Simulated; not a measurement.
Mc, 115 electrons, occupied as [Rn] 5f14 6d10 7s2 7p3 (a chosen configuration; the ground configuration is not known).

All-electron calculation, Dirac Kohn-Sham, PBE, spin-unpolarised, spherical densities, point nucleus; open shells fill j = l - 1/2 first. Program: a radial shooting solver on a logarithmic mesh with Libxc functionals.

Energy parts (eV):
total: -1393856.51
kinetic: 2131671.31
electron-nucleus: -3995089.28
Hartree: 489921.69
exchange-correlation: -20360.23

Orbitals (lengths in bohr, moments of r in powers of bohr):
1s1/2: occ. 2; eigenvalue (eV) -208199.5; <r^2> 0.0001248; small-component weight 2.25e-01
2s1/2: occ. 2; eigenvalue (eV) -42915.47; <r^2> 0.001769; small-component weight 5.60e-02
2p1/2: occ. 2; eigenvalue (eV) -41551.66; <r^2> 0.001134; small-component weight 5.61e-02
2p3/2: occ. 4; eigenvalue (eV) -28791.95; <r^2> 0.002289; small-component weight 4.11e-02
3s1/2: occ. 2; eigenvalue (eV) -11561.08; <r^2> 0.01185; small-component weight 1.96e-02
3p1/2: occ. 2; eigenvalue (eV) -10969.18; <r^2> 0.01037; small-component weight 1.96e-02
3p3/2: occ. 4; eigenvalue (eV) -7865.124; <r^2> 0.01639; small-component weight 1.51e-02
3d3/2: occ. 4; eigenvalue (eV) -7067.474; <r^2> 0.01195; small-component weight 1.50e-02
3d5/2: occ. 6; eigenvalue (eV) -6562.138; <r^2> 0.01345; small-component weight 1.41e-02
4s1/2: occ. 2; eigenvalue (eV) -3349.008; <r^2> 0.05340; small-component weight 7.69e-03
4p1/2: occ. 2; eigenvalue (eV) -3071.950; <r^2> 0.05193; small-component weight 7.56e-03
4p3/2: occ. 4; eigenvalue (eV) -2179.462; <r^2> 0.07597; small-component weight 5.85e-03
4d3/2: occ. 4; eigenvalue (eV) -1789.073; <r^2> 0.07173; small-component weight 5.61e-03
4d5/2: occ. 6; eigenvalue (eV) -1651.067; <r^2> 0.07839; small-component weight 5.28e-03
4f5/2: occ. 6; eigenvalue (eV) -1139.850; <r^2> 0.06647; small-component weight 4.92e-03
4f7/2: occ. 8; eigenvalue (eV) -1098.892; <r^2> 0.06937; small-component weight 4.78e-03
5s1/2: occ. 2; eigenvalue (eV) -894.8901; <r^2> 0.2048; small-component weight 2.96e-03
5p1/2: occ. 2; eigenvalue (eV) -772.5451; <r^2> 0.2127; small-component weight 2.83e-03
5p3/2: occ. 4; eigenvalue (eV) -512.1419; <r^2> 0.3065; small-component weight 2.13e-03
5d3/2: occ. 4; eigenvalue (eV) -345.8095; <r^2> 0.3415; small-component weight 1.88e-03
5d5/2: occ. 6; eigenvalue (eV) -310.1091; <r^2> 0.3732; small-component weight 1.75e-03
5f5/2: occ. 6; eigenvalue (eV) -112.1860; <r^2> 0.4898; small-component weight 1.32e-03
5f7/2: occ. 8; eigenvalue (eV) -104.2653; <r^2> 0.5131; small-component weight 1.27e-03
6s1/2: occ. 2; eigenvalue (eV) -175.1262; <r^2> 0.8222; small-component weight 9.24e-04
6p1/2: occ. 2; eigenvalue (eV) -130.1023; <r^2> 0.9324; small-component weight 8.18e-04
6p3/2: occ. 4; eigenvalue (eV) -72.0777; <r^2> 1.449; small-component weight 5.39e-04
6d3/2: occ. 4; eigenvalue (eV) -22.3692; <r^2> 2.329; small-component weight 3.41e-04
6d5/2: occ. 6; eigenvalue (eV) -17.5030; <r^2> 2.699; small-component weight 2.95e-04
7s1/2: occ. 2; eigenvalue (eV) -17.0758; <r^2> 4.819; small-component weight 1.63e-04
7p1/2: occ. 2; eigenvalue (eV) -7.3737; <r^2> 7.510; small-component weight 1.02e-04
7p3/2: occ. 1; eigenvalue (eV) -2.5386; <r^2> 17.54; small-component weight 4.06e-05

The highest occupied level is 7p3/2 at -2.539 eV. Summed over all electrons, <r^2> = 92.20 bohr^2, which gives a Langevin (diamagnetic) susceptibility term of -73 x 10^-6 cm^3/mol. The density falls to 0.001 e/bohr^3 at r = 4.69 bohr.

Run on one thread of a shared host, so times are rough (Arm Neoverse N1): 0.35 s of CPU time, 0.35 s wall, 15 iterations on 2728 mesh points.
